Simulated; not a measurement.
Results at the PBE0-D4/def2-TZVP geometry: HOMO–LUMO gap (PBE/def2-TZVPP) 4.72 eV; HOMO energy (ωB97M-V/def2-TZVPP) -9.68 eV; HOMO–LUMO gap (PBE0/def2-TZVPP) 6.57 eV.

Each molecule was computed in one conformer, which needn't be the lowest.

(1) Which molecule gave them?
A. `C=C[SiH2]O[SiH3]`
B. `F[SiH](F)S`
C. `C[Si](Cl)(Cl)c1ccccc1`
D. `CC(C)(C)C[SiH3]`

Results:

(1) C. The others give `CC(C)(C)C[SiH3]`: 6.98, -10.60, 9.04; `F[SiH](F)S`: 5.96, -10.50, 8.21; `C=C[SiH2]O[SiH3]`: 5.36, -10.25, 7.51.

Wall-clock times of runs on species here: PBE0-D4/def2-TZVP vibrational analysis (2 runs), 78 s to 3.6 min each. They ran on 2 to 4 threads (processor not recorded). Development build of the program.
